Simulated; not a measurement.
Values are calculated unless marked as measured or tabulated.
Db+, configuration [Rn] 5f14 6d2 7s2 (the NIST ground configuration).

Code: a radial shooting solver on a logarithmic mesh with Libxc functionals. Model: scalar-relativistic Kohn-Sham, PBE, spin-polarised, spherical densities, point nucleus; open shells are filled with parallel spins first (spin-orbit coupling, left out, can overturn this in heavy ions).

Energy parts (eV):
part                       energy
total                 -1075377.70
kinetic                1366801.46
electron-nucleus      -2815462.45
Hartree                 389719.99
exchange-correlation    -16436.69

Orbitals (lengths in bohr, moments of r in powers of bohr; <r^-3> diverges for s and p1/2; r(90%) holds 90 % of the orbital's charge):
orbital  occ.  eigenvalue (eV)      <r^2>  <r^-3>  r(90%)   <1/r>
1s down     1        -162385.7  0.0001741       -  0.0207   162.0
1s up       1        -162385.7  0.0001741       -  0.0207   162.0
2s up       1        -32055.79   0.002557       -  0.0727   38.15
2s down     1        -32055.75   0.002557       -  0.0727   38.15
2p up       3        -25007.55   0.002515   85550  0.0743   28.72
2p down     3        -25007.51   0.002515   85550  0.0743   28.72
3s up       1        -8429.088    0.01651       -   0.177   13.77
3s down     1        -8429.080    0.01651       -   0.177   13.77
3p up       3        -6531.501    0.01901   21900   0.192   11.20
3p down     3        -6531.493    0.01901   21900   0.192   11.20
3d up       5        -5241.146    0.01607    2102   0.181   10.19
3d down     5        -5241.125    0.01607    2102   0.181   10.19
4s up       1        -2317.851    0.07432       -   0.367   6.024
4s down     1        -2317.824    0.07432       -   0.367   6.024
4p up       3        -1703.229    0.09125    6164   0.408   5.038
4p down     3        -1703.205    0.09125    6164   0.408   5.038
4d up       5        -1211.406    0.09843   552.5   0.431   4.531
4d down     5        -1211.376    0.09843   552.5   0.431   4.531
4f up       7        -730.4707    0.09106   128.8   0.428   4.186
4f down     7        -730.4443    0.09106   128.8   0.428   4.186
5s up       1        -562.3667     0.2957       -   0.724   2.815
5s down     1        -562.3010     0.2957       -   0.724   2.815
5p up       3        -362.6385     0.3900    1660   0.836   2.345
5p down     3        -362.5860     0.3900    1660   0.836   2.345
5d up       5        -189.8935     0.5166   127.2   0.977   1.982
5d down     5        -189.8442     0.5164   127.2   0.976   1.982
6s up       1         -93.3052      1.371       -    1.57   1.211
6s down     1         -92.9088      1.362       -    1.56   1.215
6p up       3         -45.8717      2.241   265.5    2.04  0.9188
6p down     3         -45.0345      2.217   270.3    2.02  0.9250
5f up       7         -32.2579     0.9687   17.96    1.40   1.463
5f down     7         -32.0469     0.9566   18.09    1.39   1.468
7s up       1         -13.8708      9.225       -    4.14  0.4379
7s down     1         -12.8094      9.614       -    4.24  0.4290
6d up       2         -11.1189      6.047   8.735    3.50  0.5608
6d down     0          -9.9337      6.288   8.684    3.59  0.5564

The highest occupied level is 6d up at -11.119 eV. For comparison, the ionisation energy in NIST's Atomic Spectra Database is 14 eV (theoretical). In exact Kohn-Sham theory the highest level is minus the ionisation energy, but local and semilocal functionals leave it too shallow, through self-interaction and a potential that decays too fast; potentials with the right tail come closer. Summed over all electrons, <r^2> = 71.90 bohr^2, which gives a Langevin (diamagnetic) susceptibility term of -56.9 x 10^-6 cm^3/mol. Spin moment in Bohr magnetons: 2. The density falls to 0.001 e/bohr^3 at r = 4.50 bohr.

Cost: the calculation behind this took 0.5 s of wall time on one thread (processor not recorded).
